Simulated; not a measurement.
Results of a calculation; reference values are marked as such.
Bh89+, configuration [Ar]. Code: a radial shooting solver on a logarithmic mesh with Libxc functionals. Model: Dirac Kohn-Sham, PBE, spin-unpolarised, spherical densities, point nucleus.

Normalised radial functions P(r) = r R(r) (large component), r in bohr:

| r | 1s1/2 | 2p1/2 |
|---|---|---|
| 0.000891 | 3.9685 | 0.4460 |
| 0.001227 | 4.6757 | 0.5661 |
| 0.001703 | 5.4546 | 0.7301 |
| 0.002346 | 6.2213 | 0.9451 |
| 0.00323 | 6.9160 | 1.2341 |
| 0.004449 | 7.4215 | 1.6206 |
| 0.006127 | 7.5861 | 2.1266 |
| 0.008437 | 7.2528 | 2.7603 |
| 0.01162 | 6.3246 | 3.4913 |
| 0.01613 | 4.8183 | 4.2310 |
| 0.02221 | 3.0955 | 4.7293 |
| 0.03059 | 1.5627 | 4.7213 |
| 0.04212 | 0.5664 | 4.0040 |
| 0.05801 | 0.1302 | 2.6976 |
| 0.07989 | 0.0160 | 1.3193 |
| 0.11 | 0.0008 | 0.4144 |
| 0.1527 | 0.0000 | 0.0669 |
| 0.2103 | 0.0000 | 0.0048 |
| 0.2896 | 0.0000 | 0.0001 |
| 0.3989 | 0.0000 | 0.0000 |

1s1/2: eigenvalue -178954 eV, 0 radial nodes, <r> = 0.0106 bohr, 90 % of the charge inside 0.0201 bohr. 2p1/2: eigenvalue -41352 eV, 0 radial nodes, <r> = 0.0343 bohr, 90 % of the charge inside 0.0595 bohr.

Time and hardware: the run behind this took 0.06 s on one thread (processor not recorded).
